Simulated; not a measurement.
Species: Er II. Configuration: [Kr] 4d10 4f12 5s2 5p4 6s1 6p2 (not the ground configuration).

Method: scalar-relativistic Kohn-Sham, LDA (Slater exchange, Perdew-Wang correlation), spin-unpolarised, spherical densities, point nucleus; computed with a radial shooting solver on a logarithmic mesh with Libxc functionals.

Energy parts (eV):
total: -355803.08
kinetic: 385709.88
electron-nucleus: -872228.50
Hartree: 138025.01
exchange-correlation: -7309.47

Orbitals (lengths in bohr, moments of r in powers of bohr; r(max) is where P^2 peaks):
\begin{tabular}{lrrrrrr}
orbital & occ. & eigenvalue (eV) & <r^4> & <1/r> & <r^2> & r(max) \\ \hline
1s & 2 & -57346.31 & 8.658e-07 & 77.52 & 0.0005685 & 0.01287 \\
2s & 2 & -9651.649 & 0.0001346 & 18.04 & 0.008843 & 0.07328 \\
2p & 6 & -8542.172 & 0.0001022 & 16.67 & 0.007190 & 0.05957 \\
3s & 2 & -2176.824 & 0.005093 & 6.652 & 0.05813 & 0.2073 \\
3p & 6 & -1839.364 & 0.005375 & 6.216 & 0.05850 & 0.2040 \\
3d & 10 & -1416.253 & 0.004213 & 5.895 & 0.04876 & 0.1663 \\
4s & 2 & -444.5575 & 0.1245 & 2.811 & 0.2923 & 0.4740 \\
4p & 6 & -333.6033 & 0.1651 & 2.570 & 0.3317 & 0.4956 \\
4d & 10 & -184.9767 & 0.2582 & 2.268 & 0.3972 & 0.5120 \\
5s & 2 & -71.3722 & 4.251 & 1.079 & 1.698 & 1.105 \\
5p & 4 & -44.7765 & 8.247 & 0.9114 & 2.321 & 1.255 \\
4f & 12 & -22.9103 & 1.839 & 1.676 & 0.8145 & 0.5092 \\
5d & 0 & -14.4135 & 48.86 & 0.6035 & 5.294 & 1.708 \\
6s & 1 & -13.6367 & 174.4 & 0.4076 & 10.92 & 2.798 \\
6p & 2 & -8.5313 & 425.6 & 0.3247 & 16.98 & 3.468 \\
7s & 0 & -3.9230 & 3790 & 0.1895 & 51.75 & 6.406 \\
7p & 0 & -2.5039 & 10240 & 0.1494 & 84.31 & 8.072 \\
5f & 0 & -1.5856 & 8356 & 0.1613 & 67.96 & 6.124 \\
\end{tabular}

The highest occupied level is 6p at -8.531 eV. The configuration is held as typed, so some empty levels lie below it. Summed over all electrons, <r^2> = 74.89 bohr^2, which gives a Langevin (diamagnetic) susceptibility term of -59.3 x 10^-6 cm^3/mol. The density falls to 0.001 e/bohr^3 at r = 5.23 bohr.

Timing: the calculation behind this took 0.18 s of wall time on one thread (processor not recorded).
